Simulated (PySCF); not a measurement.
Predicted microwave data (PBE0/pcSseg-1 in PySCF (dipole) on a GFN2-xTB geometry, gas phase) for one isomer of C5H12ClNSi2:

```
Rotational constants : A = 2710, B = 325.2, C = 304.7 MHz
Dipole components    : |μa| = 3.77 D, |μb| = 2.93 D, |μc| = 0.78 D
Inertial defect      : -81.93 u·Å²
κ                    : -0.98
```

Question: Which candidate fits, each taken in the one conformer that was computed?
A. `[SiH3:1][NH:2][C@@H:3]1[CH:4]=[CH:5][CH2:6][CH2:7][Si@H:8]1[Cl:9]` with Si1–N2–C3–C4 -88°, N2–C3–C4–C5 -115°, C4–C5–C6–C7 30°, C5–C6–C7–Si8 -53°, C6–C7–Si8–Cl9 -67°
B. `[CH2:1]=[CH:2][CH2:3][Si@@H:4]([Cl:5])/[N:6]=[CH:7]\[CH2:8][SiH3:9]` with C1–C2–C3–Si4 108°, C2–C3–Si4–Cl5 56°, C3–Si4–N6–C7 137°, N6–C7–C8–Si9 92°
C. `[N:1]#[C:2][CH2:3][C@H:4]([Cl:5])[SiH2:6][CH2:7][CH2:8][SiH3:9]` with C2–C3–C4–Cl5 -64°, C3–C4–Si6–C7 180°, C4–Si6–C7–C8 175°, Si6–C7–C8–Si9 178°
D. `[CH3:1][C@:2]1([NH:3][SiH3:4])[CH:5]=[C:6]([Cl:7])[CH2:8][SiH2:9]1` with C1–C2–N3–Si4 -34°

Answer: C. It is N#CC[C@H](Cl)[SiH2]CC[SiH3], a near-prolate asymmetric top, point group C1. The candidates at the same level (rigid rotor, commonest isotopes):

| SMILES | A (MHz) | B (MHz) | C (MHz) | μa (D) | μb (D) | μc (D) | Δ (u·Å²) | point group | rotor |
| --- | --- | --- | --- | --- | --- | --- | --- | --- | --- |
| C[C@]1(N[SiH3])C=C(Cl)C[SiH2]1 | 1476 | 595.9 | 486.3 | 0.46 | 1.33 | 0.07 | -151.24 | C1 | asymmetric top |
| N#CC[C@H](Cl)[SiH2]CC[SiH3] | 2710 | 325.2 | 304.7 | 3.77 | 2.93 | 0.78 | -81.93 | C1 | near-prolate asymmetric top |
| [SiH3]N[C@@H]1C=CCC[Si@H]1Cl | 1413 | 634.9 | 512.8 | 0.27 | 1.89 | 0.94 | -168.08 | C1 | asymmetric top |
| C=CC[Si@@H](Cl)/N=C\C[SiH3] | 1785 | 455.2 | 406.2 | 2.36 | 2.23 | 0.88 | -149.09 | C1 | near-prolate asymmetric top |

`[SiH3]N[C@@H]1C=CCC[Si@H]1Cl` has B 95 % too high; `C[C@]1(N[SiH3])C=C(Cl)C[SiH2]1` has B 83 % too high; `C=CC[Si@@H](Cl)/N=C\C[SiH3]` has B 40 % too high. No structure here is proved a minimum.

Timing: 4 timed runs behind this (PBE0/pcSseg-1 NMR shielding; inputs of 21 atoms) needed 55 s to 2.9 min of wall time each, on one thread of various Arm Neoverse and Intel Xeon processors. The hosts were shared, so the times are rough.
